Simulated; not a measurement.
# A barrier at the coupled-cluster level

Start structure (Si₂H₅ClO, closed shell), relaxed at PBE0-D4/def2-TZVP:

```tsv
atom	x (Å)	y (Å)	z (Å)
Si1	-0.1603	-1.9552	0.7974
Cl2	1.3692	-0.8775	1.8548
H3	0.2112	-0.9952	-1.4970
O4	-0.1730	-0.6093	-0.7041
Si5	-0.0011	1.0785	-0.4844
H6	-1.3023	-1.1500	1.4024
H7	1.4268	1.4391	-0.3812
H8	-0.7862	1.3884	0.7205
H9	-0.5843	1.6813	-1.7083
```

The step: SiH₄O ([OH][SiH3]) + SiHCl ([SiH][Cl]) → Si₂H₅ClO ([SiH3][O][SiH2][Cl]); bonds formed: Si1–H3; dative contacts that become bonds: Si1–O4; bonds broken: H3–O4. Basis: def2-TZVPP and def2-QZVPP; cores frozen in the correlated methods. Extrapolation: Hartree–Fock as exp(−7.88 √X), correlation as X^−2.97. Energies below are by CCSD(T) at an estimated basis limit (MP2 extrapolated from triple and quadruple zeta, plus CCSD(T) − MP2 in triple zeta).

**Question.** What are the electronic barrier and the energy of the step, from the start structure to the end structure? (Judge from chemistry; the value comes from the calculation.)

**Answer.** The calculation gives: Barrier 24.03 kcal/mol; step energy -61.05 kcal/mol (downhill); reverse barrier, their difference, 85.08 kcal/mol. Barrier and step energy count from the start structure, the reverse barrier from the end structure.

The saddle point: One imaginary mode of 1541i cm⁻¹.
| pair | start (Å) | saddle (Å) | end (Å) |
| --- | --- | --- | --- |
| Si1–H3 | 2.51 | 1.65 | 1.48 |
| Si1–O4 | 2.02 | 1.85 | 1.62 |
| H3–O4 | 0.96 | 1.23 | 2.54 |

Zero-point energy (harmonic, PBE0-D4): ZPE is 31.44 kcal/mol at the start and 28.05 kcal/mol at the saddle, so the barrier goes from 24.03 to 20.63 kcal/mol.

The T1 diagnostic stays at or below 0.014. The restricted Hartree–Fock reference is unstable towards an unrestricted one at one or more of these structures.

Losses and insertions of silylenes and their heavier kin drive the gas-phase chemistry of silicon and germanium vapour deposition.

Labels in which every atom is bracketed show which atoms are joined, not bond orders.

For scale, one of the runs: CCSD(T)/def2-TZVPP, 227 basis functions, launched by `dft run in.yaml --threads 4 --pin off --events-out ev --progress --plain --max-ram 9574MiB`. Hardware: 4 CPU threads of an AMD EPYC 9R45, shared host. Wall time 21 s; peak host memory 3.5 GiB.
